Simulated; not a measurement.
Question: Isoelectronic series with 57 electrons, each ion in its NIST ground configuration. All-electron calculation, Dirac Kohn-Sham, PBE, spin-unpolarised, spherical densities, point nucleus; open shells are shared between the two j in proportion to 2j + 1. Program: a radial shooting solver on a logarithmic mesh with Libxc functionals. Total energies (hartree) and mean radii <r> (bohr) (* marks an orbital that is empty in some or all of the ions):

ion     configuration  E (hartree)  5p3/2*  5p1/2*  5s1/2*   4f7/2   4f5/2   4d5/2   4d3/2
Pt21+  [Kr] 4d10 4f11  -18269.1949  0.8868  0.8404  0.8139  0.4606  0.4561  0.4549  0.4453
Bi26+  [Kr] 4d10 4f11  -21279.7436  0.7796  0.7344  0.7165  0.4019  0.3976  0.4091  0.3998
Ra31+  [Kr] 4d10 4f11  -24584.0847  0.6963  0.6511  0.6389  0.3578  0.3536  0.3717  0.3624
Cf41+  [Kr] 4d10 4f11  -32172.3962  0.5742  0.5271  0.5214  0.2950  0.2908  0.3140  0.3046
Lr46+  [Kr] 4d10 4f11  -36524.8598  0.5278  0.4790  0.4752  0.2717  0.2673  0.2913  0.2817

Estimate the row of Np36+ ([Kr] 4d10 4f11).

Answer: E (hartree) -28205.1335; 5p3/2* 0.6294; 5p1/2* 0.5835; 5s1/2* 0.5751; 4f7/2 0.3232; 4f5/2 0.3190; 4d5/2 0.3404; 4d3/2 0.3311.

Time and hardware: 6 timed runs behind this took 0.12 to 2.8 s of wall time each (median 0.13 s), on one thread of Arm Neoverse V2. The hosts were shared with other jobs.
